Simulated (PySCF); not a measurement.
At+: excitation energy

At+ [Xe] 4f14 5d10 6s2 6p4 (3P) → At+ [Xe] 4f14 5d10 6s1 6p4 7s1 (5P), as a difference of total energies. Computed with PySCF 2.14 in aug-cc-pVTZ-PP with one added diffuse shell each of d, f type with ECP60MDF (6s5p5d3f, 67 functions), with scalar relativity through the core potential. Correlated levels: valence: 5s2 5p6 5d10 frozen. The calculations carry no spin-orbit coupling.

```json
{"method": "UHF", "excitation energy (eV)": "21.481"}
{"method": "LDA", "excitation energy (eV)": "22.621"}
{"method": "PBE", "excitation energy (eV)": "22.257"}
{"method": "PBE0", "excitation energy (eV)": "22.339"}
{"method": "r2SCAN", "excitation energy (eV)": "22.456"}
{"method": "r2SCAN0", "excitation energy (eV)": "22.455"}
{"method": "BHandHLYP", "excitation energy (eV)": "22.539"}
{"method": "M06-2X", "excitation energy (eV)": "22.178"}
{"method": "TPSSh", "excitation energy (eV)": "22.406"}
{"method": "MP2 (valence)", "excitation energy (eV)": "21.260"}
{"method": "SCS-MP2 (valence)", "excitation energy (eV)": "21.373"}
```

How much does correlation contribute at MP2 (valence)?

21.260 − (21.481) = -0.221 eV, measured against UHF.

Spin-orbit coupling is strong in these open shells (close to jj coupling). The scalar numbers leave it out and a first-order estimate fails, so it can dominate the gap to the real levels.

The upper state lies above the first ionisation limit, where it may autoionise and the basis confines it. A Rydberg-like electron needs more diffuse functions than a valence basis has.

The promoted electron is Rydberg-like, and one or two diffuse shells describe it only roughly, which tends to raise the upper state.
